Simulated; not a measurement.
Values are calculated unless marked as measured or tabulated.
Species: No XXI. Configuration: [Hg] 5f2 (the NIST ground configuration).

Code: a radial shooting solver on a logarithmic mesh with Libxc functionals. Model: Dirac Kohn-Sham, PBE, spin-unpolarised, spherical densities, point nucleus; open shells are shared between the two j in proportion to 2j + 1.

Energy parts (eV):
part                       energy
total                  -998108.14
kinetic                1317298.31
electron-nucleus      -2627148.35
Hartree                 327112.41
exchange-correlation    -15370.50

Orbitals (lengths in bohr, moments of r in powers of bohr; <r^-3> diverges for s and p1/2; r(max) is where P^2 peaks):
1s1/2: occ. 2; eigenvalue (eV) -150464.7; r(max) 0.006594; <r> 0.01157; <r^4> 1.095e-07
2s1/2: occ. 2; eigenvalue (eV) -29643.18; r(max) 0.04101; <r> 0.04770; <r^4> 0.00001404
2p1/2: occ. 2; eigenvalue (eV) -28666.50; r(max) 0.02829; <r> 0.03802; <r^4> 7.770e-06
2p3/2: occ. 4; eigenvalue (eV) -22167.29; r(max) 0.03865; <r^-3> 51750; <r> 0.04974; <r^4> 0.00001799
3s1/2: occ. 2; eigenvalue (eV) -8062.141; r(max) 0.1167; <r> 0.1251; <r^4> 0.0004997
3p1/2: occ. 2; eigenvalue (eV) -7623.227; r(max) 0.1074; <r> 0.1168; <r^4> 0.0004163
3p3/2: occ. 4; eigenvalue (eV) -6084.697; r(max) 0.1276; <r^-3> 13450; <r> 0.1377; <r^4> 0.0007640
3d3/2: occ. 4; eigenvalue (eV) -5429.027; r(max) 0.09731; <r^-3> 2418; <r> 0.1180; <r^4> 0.0004703
3d5/2: occ. 6; eigenvalue (eV) -5139.064; r(max) 0.1025; <r^-3> 1739; <r> 0.1240; <r^4> 0.0005543
4s1/2: occ. 2; eigenvalue (eV) -2504.055; r(max) 0.2584; <r> 0.2691; <r^4> 0.009605
4p1/2: occ. 2; eigenvalue (eV) -2301.533; r(max) 0.2537; <r> 0.2660; <r^4> 0.009538
4p3/2: occ. 4; eigenvalue (eV) -1878.159; r(max) 0.2916; <r^-3> 3778; <r> 0.3053; <r^4> 0.01622
4d3/2: occ. 4; eigenvalue (eV) -1568.982; r(max) 0.2779; <r^-3> 652.9; <r> 0.2981; <r^4> 0.01597
4d5/2: occ. 6; eigenvalue (eV) -1494.737; r(max) 0.2882; <r^-3> 455.1; <r> 0.3092; <r^4> 0.01830
4f5/2: occ. 6; eigenvalue (eV) -1088.425; r(max) 0.2391; <r^-3> 119.7; <r> 0.2902; <r^4> 0.01629
4f7/2: occ. 8; eigenvalue (eV) -1067.420; r(max) 0.2435; <r^-3> 110.4; <r> 0.2954; <r^4> 0.01735
5s1/2: occ. 2; eigenvalue (eV) -917.0133; r(max) 0.5204; <r> 0.5366; <r^4> 0.1426
5p1/2: occ. 2; eigenvalue (eV) -831.4802; r(max) 0.5295; <r> 0.5494; <r^4> 0.1599
5p3/2: occ. 4; eigenvalue (eV) -713.2514; r(max) 0.6000; <r^-3> 1068; <r> 0.6211; <r^4> 0.2580
5d3/2: occ. 4; eigenvalue (eV) -587.3825; r(max) 0.6252; <r^-3> 168.8; <r> 0.6569; <r^4> 0.3358
5d5/2: occ. 6; eigenvalue (eV) -568.4238; r(max) 0.6451; <r^-3> 117.4; <r> 0.6771; <r^4> 0.3773
6s1/2: occ. 2; eigenvalue (eV) -439.7588; r(max) 0.9814; <r> 0.9891; <r^4> 1.568
5f5/2: occ. 0.857143; eigenvalue (eV) -418.0883; r(max) 0.6965; <r^-3> 25.15; <r> 0.7542; <r^4> 0.6214
5f7/2: occ. 1.14286; eigenvalue (eV) -413.7438; r(max) 0.7059; <r^-3> 23.23; <r> 0.7635; <r^4> 0.6508
6p1/2: occ. 0; eigenvalue (eV) -404.4573; r(max) 1.021; <r> 1.030; <r^4> 1.862
6p3/2: occ. 0; eigenvalue (eV) -365.2682; r(max) 1.135; <r^-3> 364.8; <r> 1.137; <r^4> 2.735
7s1/2: occ. 0; eigenvalue (eV) -262.4468; r(max) 1.663; <r> 1.601; <r^4> 10.54

The highest occupied level is 5f7/2 at -413.74 eV. Summed over all electrons, <r^2> = 15.13 bohr^2, which gives a Langevin (diamagnetic) susceptibility term of -12 x 10^-6 cm^3/mol. For comparison, the ionisation energy in NIST's Atomic Spectra Database is 448 eV (theoretical). In exact Kohn-Sham theory the highest level is minus the ionisation energy, but local and semilocal functionals leave it too shallow, through self-interaction and a potential that decays too fast; potentials with the right tail come closer. The density falls to 0.001 e/bohr^3 at r = 1.92 bohr.

Beside tabulated values, note that spin-unpolarised runs miss the spin-polarisation part of the exchange energy of open shells.

Run time: the run behind this took 0.22 s of wall time on one thread (processor not recorded).
